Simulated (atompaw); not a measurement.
# Th: PAW (atompaw) pseudisation with LDA (PW92), scalar-relativistic reference atom.

Input for atompaw 4.2.0.5:

```
Th 90
LDA-PW scalarrelativistic loggrid 2001 logderivrange -5 5 251
7 7 6 5 0 0
7 1 0
6 2 2
5 3 0
0 0 0
c
c
c
c
c
v
v
c
c
c
c
v
v
c
c
c
v
c
v
3
3.00 2.80 2.35 1.70
n
n
y
0.1
n
y
3.8
n
custom rrkj gramschmidtortho sinc
4 0 troulliermartins
2.00
2.55
2.25
3.00
3.00
3.00
3.00
2.20
PWSCFOUT
UPFDX 0.0125d0 UPFXMIN -7.d0 UPFZMESH 90.d0
END
```

Command:

```bash
atompaw < Th.input > Th.log
```

Output (summary file):

```
[... start of the log left out ...]
         rc =    3.0207180299907508
        irc =         1528
   rc_shape =    2.8185482881719413
    rc_vloc =    2.3539918876427919
    rc_core =    1.7116447281766733
   Vloc: Norm-conserving Troullier-Martins with l= 4;e=   0.0000E+00
   Projector type: RRKJ pseudization + Gram-Schmidt ortho.
   Sinc^2 compensation charge shape zeroed at   2.8185E+00

 Number of basis functions     8
 No.   n  nodes  l      Energy         Cp coeff         Occ
  1    6    5    0   -0.3393432E+01  0.1000000E+01  0.2000000E+01
  2    7    6    0   -0.3357028E+00  0.7836601E-02  0.2000000E+01
  3    6    4    1   -0.1725673E+01  0.1000000E+01  0.6000000E+01
  4    7    5    1   -0.9808577E-01 -0.7616900E-01  0.0000000E+00
  5    6    3    2   -0.2356907E+00  0.1000000E+01  0.2000000E+01
  6  999    4    2    0.1000000E+00  0.3181573E-02  0.0000000E+00
  7    5    1    3   -0.2934223E+00  0.1000000E+01  0.0000000E+00
  8  999    2    3    0.3800000E+01 -0.8531922E+00  0.0000000E+00

 Eigenvalues of overlap operator (in the basis of projectors):
    1       -9.41530717E-02
    2       -6.78516132E-02
    3        6.05058522E-02
    4        2.73419488E-01
    5        1.74976436E+00
    6        6.65883485E+00
    7        1.00401499E+01
    8        3.60304807E+02

The overlap operator has at least one negative eigenvalue!
It might be not positive definite...
Program is stopping.
This probably means that your projectors are too similar
or that your PAW basis is incomplete.
Advice: try to change your input parameters (f.i. : reference energies).
```

The run stopped because the overlap operator built from these waves and projectors is not positive definite.

The run took about 19 s on one core of a shared server CPU.
